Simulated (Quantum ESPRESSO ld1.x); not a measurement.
The uranium ion U68+, configuration [Ar] 3d6 (the NIST ground configuration).

All-electron calculation, scalar-relativistic Kohn-Sham, LDA (Slater exchange, Perdew-Zunger correlation), spin-polarised, spherical densities, point nucleus; open shells are filled with parallel spins first. Program: ld1.x of Quantum ESPRESSO 7.5.

Energy parts (hartree):
total: -23185.554
kinetic: 28022.443
electron-nucleus: -53833.293
Hartree: 2894.874
exchange-correlation: -269.578

Orbitals (lengths in bohr, moments of r in powers of bohr; <r^-3> diverges for s and p1/2; r(90%) holds 90 % of the orbital's charge):
| orbital | occ. | eigenvalue (hartree) | <r^-3> | <r^4> | r(90%) |
|---|---|---|---|---|---|
| 1s up | 1 | -4447.72 | - | 1.953e-07 | 0.0253 |
| 1s down | 1 | -4447.69 | - | 1.953e-07 | 0.0253 |
| 2s up | 1 | -977.223 | - | 0.00002623 | 0.0891 |
| 2s down | 1 | -976.359 | - | 0.00002618 | 0.0890 |
| 2p up | 3 | -842.489 | 47940 | 0.00002371 | 0.0868 |
| 2p down | 3 | -841.736 | 48020 | 0.00002364 | 0.0867 |
| 3s up | 1 | -365.599 | - | 0.0008048 | 0.209 |
| 3s down | 1 | -364.559 | - | 0.0008085 | 0.209 |
| 3p up | 3 | -327.391 | 12800 | 0.0009117 | 0.216 |
| 3p down | 3 | -326.383 | 12750 | 0.0009167 | 0.216 |
| 3d up | 5 | -297.962 | 1447 | 0.0006478 | 0.199 |
| 3d down | 1 | -296.725 | 1443 | 0.0006534 | 0.200 |
| 4s up | 0 | -186.913 | - | 0.009975 | 0.388 |
| 4s down | 0 | -186.533 | - | 0.01004 | 0.389 |
| 4p up | 0 | -172.006 | 4890 | 0.01173 | 0.405 |
| 4p down | 0 | -171.647 | 4869 | 0.01181 | 0.406 |

The highest occupied level is 3d down at -8074.3 eV. For comparison, the ionisation energy in NIST's Atomic Spectra Database is 8090 eV (theoretical). In exact Kohn-Sham theory the highest level is minus the ionisation energy; the functional's error, spin-orbit coupling or QED terms that a run lacks, the filling of open shells and the uncertainty of a tabulated value can all part the two. The density falls to 0.001 e/bohr^3 at r = 0.49 bohr.

Beside tabulated values, note that scalar-relativistic runs lack spin-orbit coupling.

Cost: the run behind this took 0.69 s (wall time) on one thread (processor not recorded).
